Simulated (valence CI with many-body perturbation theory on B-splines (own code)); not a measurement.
**E1 transitions of Bh²⁵⁺**

Method: configuration interaction combined with many-body perturbation theory (CI+MBPT): four valence electrons over a frozen Dirac-Fock core [Xe] 4f14 5d10, radial functions for each j: 8 s, 8 p, 9 d, 9 f, 6 g, 3 h, 2 i, with the one-electron correlation potential Σ1 (screened to all orders), the two-electron term Σ2, the three-electron term Σ3, Breit, model QED; selected single and double excitations, second order for the rest (own B-spline code, finite nucleus).

No measured spectrum was set against this ion. As an estimate, terms of the open shell hold to a few per cent of their energy, and close levels can change places; configurations with another count of f electrons can be misplaced by thousands of cm⁻¹. Core correlation moves these levels by up to 21000 cm⁻¹, and in measured spectra 5 to 20 % of such shifts remained as error; rates that hang on mixing are uncertain with them. The start configuration was taken from a lighter ion of the sequence.

Lines 1 to 50 of 191 in falling wavelength, among levels below 134570 cm⁻¹, chosen from the strongest by gf and those to the six lowest levels. Wavelengths and rates use the calculated energies, so an error of 2000 cm⁻¹ moves a line at 2109 nm by 42 % and its rate by three times that or more. Electric multipoles are in the length gauge, E1 and E2 with the static RPA response of the core. Weak lines are less certain than strong ones. Lines between different terms over intervals too small for the method are left out, as are lines whose strength nearly cancels. Where a level lies close to another of its J and parity, the split of strength between their lines is uncertain. The highest levels of a list are the least certain.

Levels are named by their leading jj configuration (3d3/2^4 stands for four electrons in 3d with j = 3/2), which in mixed levels can hold well under half, so a name can repeat and another be missing. Letters in brackets count levels of one name in rising energy.

| λ vac (nm) | Upper | Lower | A (s⁻¹) | log gf | Branch % |
| --- | --- | --- | --- | --- | --- |
| 2109 | (5f5/2^2 5f7/2 6s) J=5 [d] | (5f7/2^2 6s^2) J=6 | 1.02e+01 | -5.13 | 0.0 |
| 1963 | (5f5/2^3 5f7/2) J=8 | (5f5/2 5f7/2^2 6s) J=8 | 1.48e+01 | -4.84 | 0.1 |
| 1265 | (5f5/2 5f7/2^2 6s) J=6 [b] | (5f5/2^3 5f7/2) J=6 | 4.41e+01 | -4.86 | 0.3 |
| 1256 | (5f5/2^2 5f7/2 6s) J=5 [a] | (5f5/2 5f7/2 6s^2) J=4 | 4.85e+01 | -4.90 | 2.2 |
| 1219 | (5f5/2 5f7/2^2 6s) J=7 | (5f7/2^2 6s^2) J=6 | 1.12e+02 | -4.43 | 2.1 |
| 940.8 | (5f5/2 5f7/2 6s^2) J=3 | (5f5/2^3 6s) J=2 [a] | 3.47e+01 | -5.49 | 2.3 |
| 926.7 | (5f5/2^3 5f7/2) J=1 | (5f5/2^2 5f7/2 6s) J=1 [c] | 2.56e+02 | -5.00 | 0.5 |
| 852.6 | (5f5/2^2 6s^2) J=0 | (5f5/2^3 6s) J=1 | 9.44e+01 | -5.99 | 99.0 |
| 827.5 | (5f5/2^3 5f7/2) J=6 | (5f5/2^2 5f7/2 6s) J=5 [d] | 5.55e+01 | -5.13 | 1.3 |
| 809.0 | (5f5/2 5f7/2^2 6s) J=3 | (5f5/2^3 5f7/2) J=4 | 1.45e+02 | -5.00 | 0.1 |
| 791.3 | (5f5/2^3 6s) J=4 | (5f5/2^2 6s^2) J=4 | 1.26e+02 | -4.97 | 100.0 |
| 702.6 | (5f5/2^2 5f7/2 6s) J=4 [b] | (5f5/2^4) J=4 | 2.30e+02 | -4.81 | 0.8 |
| 697.4 | (5f5/2 5f7/2 6s^2) J=2 | (5f5/2^3 6s) J=3 | 3.01e+02 | -4.96 | 7.4 |
| 636.6 | (5f5/2^2 5f7/2 6s) J=2 [c] | (5f5/2 5f7/2 6s^2) J=1 | 3.50e+02 | -4.97 | 1.7 |
| 622.7 | (5f5/2^2 5f7/2 6s) J=3 [b] | (5f5/2 5f7/2 6s^2) J=2 | 3.37e+02 | -4.86 | 3.4 |
| 617.9 | (5f5/2^3 5f7/2) J=3 [a] | (5f5/2^2 5f7/2 6s) J=2 [d] | 3.22e+02 | -4.89 | 0.9 |
| 590.7 | (5f5/2^3 5f7/2) J=2 [a] | (5f5/2^2 5f7/2 6s) J=2 [d] | 8.61e+02 | -4.65 | 0.7 |
| 570.4 | (5f7/2^2 6s^2) J=4 | (5f5/2^2 5f7/2 6s) J=4 [b] | 1.74e+02 | -5.12 | 2.9 |
| 564.6 | (5f5/2^2 5f7/2 6s) J=3 [b] | (5f5/2^4) J=4 | 4.27e+02 | -4.85 | 4.3 |
| 560.2 | (5f5/2^2 5f7/2 6s) J=4 [c] | (5f5/2^4) J=4 | 2.18e+02 | -5.03 | 2.6 |
| 551.8 | (5f5/2^2 5f7/2 6s) J=4 [a] | (5f5/2 5f7/2 6s^2) J=3 | 4.99e+02 | -4.69 | 4.3 |
| 528.4 | (5f5/2^3 5f7/2) J=3 [b] | (5f5/2^2 5f7/2 6s) J=2 [d] | 3.19e+02 | -5.03 | 0.4 |
| 527.4 | (5f5/2 5f7/2^2 6s) J=5 | (5f7/2^2 6s^2) J=4 | 4.25e+02 | -4.71 | 1.4 |
| 525.0 | (5f7/2^2 6s^2) J=6 | (5f5/2^2 5f7/2 6s) J=6 [b] | 3.31e+02 | -4.75 | 6.8 |
| 519.6 | (5f5/2^2 5f7/2 6s) J=1 [c] | (5f5/2^4) J=2 | 2.34e+03 | -4.55 | 0.7 |
| 515.3 | (5f7/2^2 6s^2) J=2 | (5f5/2^2 5f7/2 6s) J=3 [d] | 5.14e+02 | -4.99 | 2.6 |
| 504.9 | (5f5/2^4) J=0 | (5f5/2^2 5f7/2 6s) J=1 [c] | 1.93e+03 | -5.13 | 4.1 |
| 499.4 | (5f5/2^2 5f7/2 6s) J=2 [d] | (5f5/2^4) J=2 | 1.10e+03 | -4.69 | 3.4 |
| 496.2 | (5f5/2^3 5f7/2) J=1 | (5f5/2^2 5f7/2 6s) J=1 [b] | 8.69e+02 | -5.02 | 1.8 |
| 479.2 | (5f5/2 5f7/2^2 6s) J=4 [a] | (5f7/2^2 6s^2) J=4 | 3.12e+02 | -5.01 | 0.6 |
| 469.3 | (5f5/2^3 5f7/2) J=3 [a] | (5f5/2^2 5f7/2 6s) J=3 [d] | 3.44e+03 | -4.10 | 9.5 |
| 461.8 | (5f5/2^2 5f7/2 6s) J=3 [c] | (5f5/2 5f7/2 6s^2) J=2 | 1.01e+03 | -4.64 | 3.1 |
| 448.9 | (5f5/2 5f7/2 6s^2) J=5 | (5f5/2^3 6s) J=5 | 4.52e+02 | -4.82 | 17.8 |
| 429.1 | (5f5/2^2 5f7/2 6s) J=3 [c] | (5f5/2^4) J=4 | 5.71e+02 | -4.96 | 1.7 |
| 426.9 | (5f5/2^2 5f7/2 6s) J=5 [b] | (5f5/2 5f7/2 6s^2) J=4 | 7.03e+02 | -4.67 | 10.8 |
| 426.7 | (5f5/2^3 5f7/2) J=4 | (5f5/2^2 5f7/2 6s) J=3 [c] | 3.96e+02 | -5.01 | 1.0 |
| 424.7 | (5f5/2^3 5f7/2) J=2 [b] | (5f5/2^2 5f7/2 6s) J=2 [d] | 5.62e+02 | -5.12 | 1.9 |
| 422.7 | (5f5/2^3 6s) J=5 | (5f5/2^2 6s^2) J=4 | 2.00e+02 | -5.23 | 82.0 |
| 415.8 | (5f5/2^3 5f7/2) J=3 [b] | (5f5/2^2 5f7/2 6s) J=3 [d] | 7.48e+02 | -4.87 | 0.9 |
| 404.4 | (5f5/2 5f7/2^2 6s) J=6 [b] | (5f7/2^2 6s^2) J=6 | 1.43e+03 | -4.34 | 10.3 |
| 398.1 | (5f5/2^3 6s) J=1 | (5f5/2^2 6s^2) J=2 | 8.27e+03 | -4.23 | 100.0 |
| 382.4 | (5f7/2^2 6s^2) J=2 | (5f5/2^2 5f7/2 6s) J=2 [c] | 6.10e+02 | -5.17 | 3.1 |
| 382.1 | (5f7/2^2 6s^2) J=4 | (5f5/2^2 5f7/2 6s) J=5 [b] | 1.75e+03 | -4.46 | 28.9 |
| 381.5 | (5f5/2^3 5f7/2) J=1 | (5f5/2^2 5f7/2 6s) J=0 | 2.19e+03 | -4.84 | 4.6 |
| 373.1 | (5f5/2^2 5f7/2 6s) J=1 [c] | (5f5/2 5f7/2 6s^2) J=1 | 1.45e+03 | -5.04 | 0.4 |
| 371.7 | (5f5/2^2 5f7/2 6s) J=1 [b] | (5f5/2 5f7/2 6s^2) J=2 | 5.96e+03 | -4.43 | 41.9 |
| 369.7 | (5f7/2^2 6s^2) J=6 | (5f5/2^2 5f7/2 6s) J=7 [a] | 1.33e+03 | -4.45 | 27.3 |
| 359.5 | (5f5/2^3 5f7/2) J=7 | (5f5/2^2 5f7/2 6s) J=7 [b] | 8.51e+02 | -4.61 | 14.9 |
| 357.2 | (5f5/2^2 5f7/2 6s) J=7 [b] | (5f5/2 5f7/2 6s^2) J=6 | 4.84e+02 | -4.86 | 81.0 |
| 356.7 | (5f5/2 5f7/2^2 6s) J=4 [b] | (5f7/2^2 6s^2) J=4 | 1.74e+03 | -4.52 | 4.3 |

Q: How does gf follow from A for the line at 369.7 nm?

A: gf = 1.4992 × (2J+1)_upper × A / σ², with σ = 27051 cm⁻¹ and 2J+1 = 13: gf = 3.54e-05.

The run behind this took 8 min on one thread of Arm Neoverse V1. The host was shared with other jobs.
